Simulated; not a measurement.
Spin states of [RhO]+, started linear. Each multiplicity (1, 5, 7) was relaxed separately, from its own PBE0/def2-TZVP with def2 ECPs geometry; that of the singlet:

```xyz
2

Rh    -0.0186    -0.0460    -0.8166
O      0.0186     0.0460     0.8166
```

Charge 1. Energies are electronic, without zero-point terms. Runs at multiplicity 3 are not shown (unconverged, doubtful or too high), so this orders the listed states alone. The multiplicity alone is fixed; the spatial state is the one that the search reached.

Results with frozen-core CCSD(T)/def2-TZVP with def2 ECPs (unrestricted):

| state | ΔE (kcal/mol) | <S²> of the reference | point group | bonding | Hessian |
|---|---|---|---|---|---|
| broken-symmetry M_S = 0 state | 21.8 | 2.03 | C∞v | same bonds | minimum |
| quintet | 0.0 | 6.04 | C∞v | same bonds | minimum |
| septet | 86.8 | 12.02 | C∞v | same bonds | minimum |

- broken-symmetry M_S = 0 state: Distances (Å): Rh1–O2 1.778.
- quintet: Bond lengths (Å): Rh1–O2 1.763.
- septet: Bond lengths (Å): Rh1–O2 2.449.

Frozen orbitals beyond the core potentials: 1. Spin–orbit coupling is left out, which matters for heavy atoms.
broken-symmetry M_S = 0 state: With <S²> = 2.03 for the reference, this M_S = 0 solution mixes singlet and higher spin states and is not a pure singlet.
broken-symmetry M_S = 0 state: The T1 diagnostic is 0.064, a warning sign for a single-reference method.
quintet: The T1 diagnostic is 0.075, a warning sign for a single-reference method.
